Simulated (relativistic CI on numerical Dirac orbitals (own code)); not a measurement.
**Sensitivity of the levels of Cn¹⁵⁺ to α and to the nuclear radius**

Computed by Dirac-Coulomb-Breit CI, KLI orbitals optimised for each configuration, derivatives by finite differences, unscaled Slater integrals, QED left out (own radial code, finite nucleus).

Configuration list (outside the closed core [Xe] 4f14 5d10): 5f¹¹6s²6p⁶, 5f¹³6s²6p⁴, 5f¹²6s²6p⁵, 5f¹³6p⁶, 5f¹²6s6p⁶, 5f¹³6s6p⁵, 5f¹²6s²6p⁴7s, 5f¹²6s6p⁵7s. Levels of other configurations are missing.

With x = (α/α₀)² − 1 an excitation energy changes as ω = ω₀ + qx; K = 2q/ω₀ is the relative enhancement. Terms are leading LS components, so labels can repeat. The field-shift factor is F = δν/δ⟨r²⟩ for the transition from the lowest level.

Lowest level 5f¹³6s²6p⁴ ²G°9/2.

```csv
Level,ω₀ (cm⁻¹),q (cm⁻¹),K,F (GHz/fm²)
5f¹³6s²6p⁴ ⁴G°11/2,694,1799,5.18,-3.3
5f¹³6s²6p⁴ ²F°7/2,5674,4484,1.58,-5.01
5f¹³6s²6p⁴ ²D°3/2,5908,4507,1.53,-5.76
5f¹³6s²6p⁴ ²D°5/2,12824,5019,0.783,-3.31
5f¹³6s²6p⁴ ²F°7/2,39415,7559,0.384,-22.8
5f¹³6s²6p⁴ ²F°5/2,50884,44620,1.75,28.7
5f¹³6s²6p⁴ ⁴D°3/2,56097,45970,1.64,29.4
5f¹³6s²6p⁴ ⁴D°1/2,58045,48020,1.65,25.9
5f¹³6s²6p⁴ ²G°9/2,59951,45830,1.53,30.5
5f¹³6s²6p⁴ ²G°7/2,62492,43980,1.41,29.1
5f¹³6s²6p⁴ ²F°5/2,95155,50040,1.05,7.44
5f¹²6s²6p⁵ ⁴H°13/2,323111,-253000,-1.57,235
5f¹²6s²6p⁵ ⁴G°11/2,325937,-250400,-1.54,234
```

At this charge transitions that keep the count of f electrons are usually good to a few per cent. Levels and lines within the n = 5 or 6 shells can be off by up to 10 % or somewhat more, and those that change n by about 2 %, since core polarisation is missing. Levels that differ in their count of f electrons can be misplaced by several ten thousand cm⁻¹, since the correlation energy of f electrons is missing or only estimated; rates across such gaps can be off by orders of magnitude.
